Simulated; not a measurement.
Nudged elastic band run: BClFH₃O

Input:

```yaml
crystal:
  periodic: [false, false, false]
  atoms:
    - { symbol: B, position_ang: [0.070429, -0.557795, -0.11992] }
    - { symbol: F, position_ang: [0.058254, -0.836188, 1.177847] }
    - { symbol: Cl, position_ang: [1.612079, -0.421413, -0.942779] }
    - { symbol: O, position_ang: [-1.068085, -0.392185, -0.806669] }
    - { symbol: H, position_ang: [-1.852489, -0.485369, -0.253152] }
    - { symbol: H, position_ang: [0.259572, 2.358356, 0.816927] }
    - { symbol: H, position_ang: [0.147342, 1.951495, 1.450446] }
basis:
  gaussian: { orbitals: def2-SVP }
hamiltonian:
  xc: pbe0
  dispersion: d4
neb:
  order_check: false
  images: 9
  f_tol: 0.05
  max_iterations: 60
  final_atoms:
    - { symbol: B, position_ang: [-0.01940964, 0.44548367, -0.42654421] }
    - { symbol: F, position_ang: [0.24053186, 0.03770489, 2.20678919] }
    - { symbol: Cl, position_ang: [1.31659034, -0.52803626, -1.04347275] }
    - { symbol: O, position_ang: [-1.29116098, 0.04165883, -0.50662264] }
    - { symbol: H, position_ang: [-1.39184544, -0.84910613, -0.86355417] }
    - { symbol: H, position_ang: [0.20857016, 1.54836155, 0.0077412] }
    - { symbol: H, position_ang: [0.16382569, 0.92083444, 1.94836338] }
  initial_path:
    images:
      - { positions_ang: [[0.070429, -0.557795, -0.11992], [0.058254, -0.836188, 1.177847], [1.612079, -0.421413, -0.942779], [-1.068085, -0.392185, -0.806669], [-1.852489, -0.485369, -0.253152], [0.259572, 2.358356, 0.816927], [0.147342, 1.951495, 1.450446]] }
      - { positions_ang: [[0.05560323, -0.44763693, -0.094599], [0.04462196, -0.66143306, 1.27749321], [1.61171428, -0.34957499, -0.93745879], [-1.09885833, -0.31430688, -0.78597777], [-1.8316698, -0.55506713, -0.29740071], [0.27534387, 2.16200644, 0.74173559], [0.17034679, 1.78291355, 1.41890747]] }
      - { positions_ang: [[0.04077746, -0.33747886, -0.06927799], [0.03098993, -0.48667812, 1.37713942], [1.61134955, -0.27773698, -0.93213858], [-1.12963166, -0.23642877, -0.76528655], [-1.81085059, -0.62476526, -0.34164942], [0.29111574, 1.96565689, 0.66654418], [0.19335157, 1.6143321, 1.38736894]] }
      - { positions_ang: [[0.02595169, -0.22732079, -0.04395699], [0.01735789, -0.31192318, 1.47678563], [1.61098483, -0.20589896, -0.92681837], [-1.160405, -0.15855065, -0.74459532], [-1.79003139, -0.69446338, -0.38589813], [0.30688761, 1.76930733, 0.59135276], [0.21635636, 1.44575064, 1.35583042]] }
      - { positions_ang: [[0.01112592, -0.11716272, -0.01863598], [0.00372586, -0.13716824, 1.57643184], [1.61062011, -0.13406095, -0.92149816], [-1.19117833, -0.08067254, -0.7239041], [-1.76921218, -0.76416151, -0.43014684], [0.32265948, 1.57295777, 0.51616135], [0.23936115, 1.27716919, 1.32429189]] }
      - { positions_ang: [[-0.00369986, -0.00700465, 0.00668502], [-0.00990618, 0.03758669, 1.67607805], [1.61025538, -0.06222294, -0.91617795], [-1.22195166, -0.00279442, -0.70321287], [-1.74839298, -0.83385964, -0.47439555], [0.33843135, 1.37660822, 0.44096994], [0.26236594, 1.10858774, 1.29275336]] }
      - { positions_ang: [[-0.00684181, 0.08349301, -0.07996083], [0.04018143, 0.03761033, 1.78222028], [1.55152237, -0.1553856, -0.94163691], [-1.23579352, 0.00609623, -0.66389483], [-1.67708347, -0.83690894, -0.55222727], [0.31245911, 1.41095888, 0.35432419], [0.24265789, 1.07103708, 1.42387537]] }
      - { positions_ang: [[-0.00998377, 0.17399068, -0.16660667], [0.09026904, 0.03763397, 1.88836251], [1.49278936, -0.24854827, -0.96709587], [-1.24963539, 0.01498688, -0.62457678], [-1.60577396, -0.83995824, -0.630059], [0.28648688, 1.44530955, 0.26767844], [0.22294984, 1.03348642, 1.55499737]] }
      - { positions_ang: [[-0.01312573, 0.26448834, -0.25325252], [0.14035665, 0.03765761, 1.99450474], [1.43405635, -0.34171093, -0.99255483], [-1.26347725, 0.02387753, -0.58525874], [-1.53446445, -0.84300754, -0.70789072], [0.26051464, 1.47966022, 0.1810327], [0.20324179, 0.99593576, 1.68611938]] }
      - { positions_ang: [[-0.01626768, 0.35498601, -0.33989836], [0.19044426, 0.03768125, 2.10064696], [1.37532334, -0.43487359, -1.01801379], [-1.27731911, 0.03276818, -0.54594069], [-1.46315494, -0.84605683, -0.78572245], [0.2345424, 1.51401089, 0.09438695], [0.18353374, 0.9583851, 1.81724138]] }
      - { positions_ang: [[-0.01940964, 0.44548367, -0.42654421], [0.24053186, 0.03770489, 2.20678919], [1.31659034, -0.52803626, -1.04347275], [-1.29116098, 0.04165883, -0.50662264], [-1.39184544, -0.84910613, -0.86355417], [0.20857016, 1.54836155, 0.0077412], [0.16382569, 0.92083444, 1.94836338]] }
```

Run as:

```bash
$ dft run input.yaml --threads 1 --pin off --max-ram 2048MiB --backend cpu --events-out ev --progress --plain --runs-dir out
```

Output, in part (warnings, iteration lines, the closing report on the highest movable image, with atoms numbered from 0):

```
NEB end point (image 0): max|allowed force component| = 1.821e-2 eV/Å (the criterion of neb.relax_end_points is 1.000e-2)
NEB end point (image 10): max|allowed force component| = 2.401e-2 eV/Å (the criterion of neb.relax_end_points is 1.000e-2)
NEB iter   1: max|band force component| = 5.083e0 eV/Å  barrier→ = 3.6264 eV  barrier← = 2.4272 eV  Δτ_max = 0.2000 Å  (282 SCF iters)
NEB iter   2: max|band force component| = 2.096e0 eV/Å  barrier→ = 2.3583 eV  barrier← = 1.1591 eV  Δτ_max = 0.2000 Å  (276 SCF iters)
NEB iter   3: max|band force component| = 1.623e0 eV/Å  barrier→ = 2.2441 eV  barrier← = 1.0449 eV  Δτ_max = 0.1355 Å  (261 SCF iters)
NEB iter   4: max|band force component| = 1.206e0 eV/Å  barrier→ = 2.2238 eV  barrier← = 1.0245 eV  Δτ_max = 0.0846 Å  (262 SCF iters)
NEB iter   5: max|band force component| = 4.175e-1 eV/Å  barrier→ = 2.2015 eV  barrier← = 1.0022 eV  CI = image 6  Δτ_max = 0.0532 Å  (268 SCF iters)
NEB iter   6: max|band force component| = 3.991e-1 eV/Å  barrier→ = 2.2296 eV  barrier← = 1.0303 eV  CI = image 6  Δτ_max = 0.0148 Å  (266 SCF iters)
NEB iter   7: max|band force component| = 2.184e-1 eV/Å  barrier→ = 2.2280 eV  barrier← = 1.0288 eV  CI = image 6  Δτ_max = 0.0319 Å  (253 SCF iters)
NEB iter   8: max|band force component| = 9.759e-2 eV/Å  barrier→ = 2.2238 eV  barrier← = 1.0246 eV  CI = image 6  Δτ_max = 0.0392 Å  (242 SCF iters)
NEB iter   9: max|band force component| = 1.403e-1 eV/Å  barrier→ = 2.2178 eV  barrier← = 1.0186 eV  CI = image 6  Δτ_max = 0.0196 Å  (247 SCF iters)
NEB iter  10: max|band force component| = 3.056e-1 eV/Å  barrier→ = 2.2142 eV  barrier← = 1.0150 eV  CI = image 6  Δτ_max = 0.0099 Å  (265 SCF iters)
NEB iter  11: max|band force component| = 1.409e-1 eV/Å  barrier→ = 2.2122 eV  barrier← = 1.0129 eV  CI = image 6  Δτ_max = 0.0196 Å  (262 SCF iters)
NEB iter  12: max|band force component| = 1.495e-1 eV/Å  barrier→ = 2.2076 eV  barrier← = 1.0084 eV  CI = image 6  Δτ_max = 0.0392 Å  (249 SCF iters)
NEB iter  13: max|band force component| = 1.623e-1 eV/Å  barrier→ = 2.1971 eV  barrier← = 0.9979 eV  CI = image 6  Δτ_max = 0.0781 Å  (247 SCF iters)
NEB iter  14: max|band force component| = 1.842e-1 eV/Å  barrier→ = 2.1724 eV  barrier← = 0.9731 eV  CI = image 6  Δτ_max = 0.0781 Å  (258 SCF iters)
NEB iter  15: max|band force component| = 1.941e-1 eV/Å  barrier→ = 2.1449 eV  barrier← = 0.9457 eV  CI = image 6  Δτ_max = 0.1541 Å  (257 SCF iters)
NEB iter  16: max|band force component| = 2.432e-1 eV/Å  barrier→ = 2.0932 eV  barrier← = 0.8939 eV  CI = image 6  Δτ_max = 0.0794 Å  (260 SCF iters)
NEB iter  17: max|band force component| = 5.765e-1 eV/Å  barrier→ = 2.0719 eV  barrier← = 0.8726 eV  CI = image 6  Δτ_max = 0.0392 Å  (264 SCF iters)
NEB iter  18: max|band force component| = 2.631e-1 eV/Å  barrier→ = 2.0632 eV  barrier← = 0.8639 eV  CI = image 6  Δτ_max = 0.0783 Å  (263 SCF iters)
NEB iter  19: max|band force component| = 8.030e-1 eV/Å  barrier→ = 2.0498 eV  barrier← = 0.8505 eV  CI = image 6  Δτ_max = 0.0391 Å  (258 SCF iters)
NEB iter  20: max|band force component| = 3.712e-1 eV/Å  barrier→ = 2.0453 eV  barrier← = 0.8461 eV  CI = image 6  Δτ_max = 0.0775 Å  (264 SCF iters)
NEB iter  21: max|band force component| = 4.958e-1 eV/Å  barrier→ = 2.0419 eV  barrier← = 0.8427 eV  CI = image 6  Δτ_max = 0.1509 Å  (259 SCF iters)
NEB iter  22: max|band force component| = 5.697e-1 eV/Å  barrier→ = 2.0409 eV  barrier← = 0.8416 eV  CI = image 6  Δτ_max = 0.1522 Å  (258 SCF iters)
NEB iter  23: max|band force component| = 5.837e-1 eV/Å  barrier→ = 2.0404 eV  barrier← = 0.8411 eV  CI = image 6  Δτ_max = 0.1533 Å  (252 SCF iters)
NEB iter  24: max|band force component| = 3.993e-1 eV/Å  barrier→ = 2.0403 eV  barrier← = 0.8410 eV  CI = image 6  Δτ_max = 0.1515 Å  (234 SCF iters)
NEB iter  25: max|band force component| = 3.862e-1 eV/Å  barrier→ = 2.0402 eV  barrier← = 0.8410 eV  CI = image 6  Δτ_max = 0.1558 Å  (220 SCF iters)
NEB iter  26: max|band force component| = 1.436e0 eV/Å  barrier→ = 2.0402 eV  barrier← = 0.8410 eV  CI = image 6  Δτ_max = 0.0793 Å  (223 SCF iters)
NEB iter  27: max|band force component| = 3.380e-1 eV/Å  barrier→ = 2.0402 eV  barrier← = 0.8410 eV  CI = image 6  Δτ_max = 0.1153 Å  (218 SCF iters)
NEB iter  28: max|band force component| = 2.365e-1 eV/Å  barrier→ = 2.0402 eV  barrier← = 0.8410 eV  CI = image 6  Δτ_max = 0.1572 Å  (213 SCF iters)
NEB iter  29: max|band force component| = 3.047e-1 eV/Å  barrier→ = 2.0402 eV  barrier← = 0.8410 eV  CI = image 6  Δτ_max = 0.0795 Å  (213 SCF iters)
NEB iter  30: max|band force component| = 2.106e-1 eV/Å  barrier→ = 2.0402 eV  barrier← = 0.8410 eV  CI = image 6  Δτ_max = 0.0783 Å  (214 SCF iters)
NEB iter  31: max|band force component| = 1.806e-1 eV/Å  barrier→ = 2.0402 eV  barrier← = 0.8410 eV  CI = image 6  Δτ_max = 0.0778 Å  (213 SCF iters)
NEB iter  32: max|band force component| = 3.447e-1 eV/Å  barrier→ = 2.0402 eV  barrier← = 0.8410 eV  CI = image 6  Δτ_max = 0.0392 Å  (212 SCF iters)
NEB iter  33: max|band force component| = 5.333e-1 eV/Å  barrier→ = 2.0402 eV  barrier← = 0.8410 eV  CI = image 6  Δτ_max = 0.0196 Å  (212 SCF iters)
NEB iter  34: max|band force component| = 2.612e-1 eV/Å  barrier→ = 2.0402 eV  barrier← = 0.8410 eV  CI = image 6  Δτ_max = 0.0393 Å  (201 SCF iters)
NEB iter  35: max|band force component| = 6.121e-2 eV/Å  barrier→ = 2.0402 eV  barrier← = 0.8410 eV  CI = image 6  Δτ_max = 0.0534 Å  (198 SCF iters)
NEB iter  36: max|band force component| = 1.669e-1 eV/Å  barrier→ = 2.0402 eV  barrier← = 0.8410 eV  CI = image 6  Δτ_max = 0.0267 Å  (203 SCF iters)
NEB iter  37: max|band force component| = 1.070e-1 eV/Å  barrier→ = 2.0402 eV  barrier← = 0.8410 eV  CI = image 6  Δτ_max = 0.0267 Å  (196 SCF iters)
NEB iter  38: max|band force component| = 3.853e-2 eV/Å  barrier→ = 2.0402 eV  barrier← = 0.8410 eV  CI = image 6  Δτ_max = 0.0000 Å  (430 SCF iters)
Total energy: -17995.33538119 eV, -661.3163775825 hartree
Atom 0 at    -0.021483     0.231013     0.075614 Å, force     0.000010    -0.000001    -0.000004 eV/Å
Atom 1 at     0.195044    -0.007171     1.676503 Å, force    -0.000000    -0.000003     0.000004 eV/Å
Atom 2 at     1.370129    -0.442340    -0.811102 Å, force    -0.000003     0.000002     0.000002 eV/Å
Atom 3 at    -1.302687    -0.018306    -0.287143 Å, force    -0.000004     0.000004     0.000001 eV/Å
Atom 4 at    -1.385968    -0.756656    -0.897970 Å, force     0.000001    -0.000002     0.000000 eV/Å
Atom 5 at     0.150845     1.540054     0.315478 Å, force    -0.000000    -0.000001     0.000002 eV/Å
Atom 6 at     0.221222     1.070309     1.251320 Å, force    -0.000002     0.000001    -0.000004 eV/Å
Dipole moment:    -0.119625     0.100802    -0.089144 e Å
```

It converged. The profile has 2 maxima (images 2, 6) with wells between them (image 3): this band takes more than one step, which may be the mechanism or a detour left from its start path. A structure lower than the first end lies on the path between it and the top, so the climb from that side starts below the end, which may itself be a saddle point or a shallow side well. Neighbouring images differ by up to 1.6 eV, so the band resolves the path poorly. A vibrational analysis at the climbing image gives one clearly imaginary mode, 1145i cm⁻¹: a first-order saddle point. The orbitals stay closed-shell, which can raise the energy where a bond breaks towards radicals; this wasn't checked here.

Final band (atoms are numbered from 1 in the order of the input):

```tsv
image	path coordinate (Å)	energy (eV)	B1–F2 (Å)	H6–H7 (Å)	B1–H6 (Å)
0	0.00	0.00	1.33	0.76	3.07
1	0.85	0.00	1.33	0.76	3.05
2	1.69	0.39	1.32	0.76	2.99
3	2.54	-0.02	1.32	0.76	3.15
4	3.39	-0.01	1.32	0.76	2.81
5	4.24	0.39	1.34	0.76	2.01
6	5.08	2.04	1.63	1.05	1.34
7	5.39	1.69	1.88	1.31	1.25
8	5.69	1.35	2.19	1.53	1.22
9	6.00	1.22	2.50	1.75	1.21
10	6.30	1.20	2.68	2.04	1.21
```

Time of the run: 13 min on 1 thread of Arm Neoverse V1, on a shared host, peak memory 0.17 GiB.
